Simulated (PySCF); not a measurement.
Computed vibrations of [Ra(SH)3]−

[Ra(SH)3]− (singlet). PySCF 2.14.0, RKS PBE0, Ra CRENBL with ECP78, S def2-SVP, H def2-SVP; non-relativistic Hamiltonian with scalar-relativistic core potentials where named; density fitting; no spin-orbit coupling. Central differences of gradients.

```xyz
7

Ra    0.0000    0.0000    0.0032
S     3.0246    0.5047   -0.0080
H     3.3394   -0.8123    0.0116
S    -1.9494    2.3670   -0.0080
H    -0.9663    3.2981    0.0116
S    -1.0752   -2.8717   -0.0080
H    -2.3731   -2.4859    0.0116
```

Run from Python with OMP_NUM_THREADS=2. Where DIIS fails, smearing, a level shift and second-order steps follow.
It took 52 s on 2 threads of AMD EPYC 7R43 64-Core Processor (Zen 3), with other jobs on the host.

Task: What are the harmonic wavenumbers and infrared intensities?

Result: Modes are labelled in C3; negative numbers are unstable modes, those under 60 cm⁻¹ near the noise; a finer grid moves soft modes by up to 10 cm⁻¹.
```json
{"cm⁻¹": "24", "km/mol": "33.1", "symmetry": "a"}
{"cm⁻¹": "42", "km/mol": "9.9", "symmetry": "e"}
{"cm⁻¹": "42", "km/mol": "9.9", "symmetry": "e"}
{"cm⁻¹": "139", "km/mol": "43.3", "symmetry": "a"}
{"cm⁻¹": "146", "km/mol": "0.0", "symmetry": "e"}
{"cm⁻¹": "146", "km/mol": "0.0", "symmetry": "e"}
{"cm⁻¹": "201", "km/mol": "0.0", "symmetry": "a"}
{"cm⁻¹": "207", "km/mol": "56.4", "symmetry": "e"}
{"cm⁻¹": "207", "km/mol": "56.4", "symmetry": "e"}
{"cm⁻¹": "282", "km/mol": "0.0", "symmetry": "a"}
{"cm⁻¹": "305", "km/mol": "22.9", "symmetry": "e"}
{"cm⁻¹": "305", "km/mol": "22.9", "symmetry": "e"}
{"cm⁻¹": "2683", "km/mol": "0.0", "symmetry": "a"}
{"cm⁻¹": "2683", "km/mol": "42.3", "symmetry": "e"}
{"cm⁻¹": "2683", "km/mol": "42.3", "symmetry": "e"}
```

Task: Is this a minimum?

Result: Yes, within the noise of the softest modes. Ideal gas at 298.15 K and 1 bar: S = 448.2 J/(mol K), Cp = 126.2 J/(mol K), H − H(0 K) = 29.6 kJ/mol (rigid rotor, harmonic modes, spin degeneracy alone; the modes under 60 cm⁻¹ make these uncertain).
